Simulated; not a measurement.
A geometry optimisation was started from the structure below. [Mo(O)2(OH)2]+, multiplicity 2.

```xyz
7

Mo     0.3906    -0.0387     0.0462
O      1.4741     0.8274    -0.9784
O      1.1985    -0.7295     1.2809
O     -0.4675    -1.1846    -0.8555
H     -0.7752    -1.9009    -1.4679
O     -0.6869     1.1628     0.7586
H     -1.1335     1.8634     1.2161
```
Charge +1, spin multiplicity 2.

Question: Describe the outcome of relaxing it with PBE0/def2-TZVP with def2 ECPs, unrestricted.

Answer: After 16 energy evaluations the energy has fallen by 0.63 eV and the intended bonds are there, in a shape that is tetrahedral. The end point (Cs): minimum.

Final geometry:
Distances (Å): Mo1–O2 1.822, Mo1–O3 1.648, Mo1–O4 1.798, Mo1–O6 1.798, O4–H5 0.969, O6–H7 0.969; angles (°): O2–Mo1–O3 100.8, O2–Mo1–O4 110.5, O2–Mo1–O6 110.5, O3–Mo1–O4 112.6, O3–Mo1–O6 112.6, O4–Mo1–O6 109.6, Mo1–O4–H5 139.7, Mo1–O6–H7 139.7.

No other multiplicity that converged ends lower. At the end point <S²> = 0.78. Spin–orbit coupling is left out, which matters for heavy atoms. Bonds are judged by distance (1.2 times the sum of covalent radii, 1.32 for bridging hydrogen, 1.5 where pieces are held stiffly; atoms across a flat four-ring of two O, N, S or halogen bridges, and doubly bridged s-block atoms, are not joined).
